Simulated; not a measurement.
The mendelevium ion Md54+, configuration [Kr] 4d10 4f1.

Method: scalar-relativistic Kohn-Sham, LB94 model potential, spin-polarised, spherical densities, finite nucleus; open shells are filled with parallel spins first (spin-orbit coupling, left out, can overturn this in heavy ions); Fermi nuclear charge, rms radius 5.89 fm (estimated from 0.836 A^(1/3) + 0.57 fm); computed with a radial shooting solver on a logarithmic mesh with Libxc functionals.

Energy parts (hartree):
part                   energy
kinetic            41720.9422
electron-nucleus  -81735.6466
Hartree             6929.5820
(The LB94 potential has no energy functional, so no total or exchange-correlation energy is given.)

Orbitals (lengths in bohr, moments of r in powers of bohr; <r^-3> diverges for s and p1/2; r(max) is where P^2 peaks):
orbital	occ.	eigenvalue (hartree)	r(max)	<r^-3>
1s down	1	-5491.019	0.006767	-
1s up	1	-5491.019	0.006767	-
2s down	1	-1148.271	0.04149	-
2s up	1	-1148.268	0.04149	-
2p down	3	-939.0738	0.03656	71880
2p up	3	-939.0715	0.03656	71880
3s up	1	-372.5891	0.1181	-
3s down	1	-372.5830	0.1181	-
3p up	3	-315.4175	0.1231	18410
3p down	3	-315.4043	0.1231	18420
3d up	5	-273.4135	0.1011	1858
3d down	5	-273.4061	0.1011	1859
4s up	1	-163.9626	0.2546	-
4s down	1	-163.8562	0.2546	-
4p up	3	-143.8697	0.2734	5929
4p down	3	-143.7719	0.2734	5923
4d up	5	-127.3912	0.2706	588.6
4d down	5	-127.2946	0.2706	588.1
4f up	1	-113.0310	0.2209	148.2
4f down	0	-112.9377	0.2208	148.3

The highest occupied level is 4f up at -3075.7 eV. Spin moment in Bohr magnetons: 1. The density falls to 0.001 e/bohr^3 at r = 0.81 bohr. The spin density at the nucleus is -9.72 e/bohr^3 (1s 0.11, 2s 4.30, 3s -50.94, 4s 36.80). Summed over all electrons, <r^2> = 2.014 bohr^2, which gives a Langevin (diamagnetic) susceptibility term of -1.59 x 10^-6 cm^3/mol.

Cost: the run behind this took 0.21 s on one thread (processor not recorded).
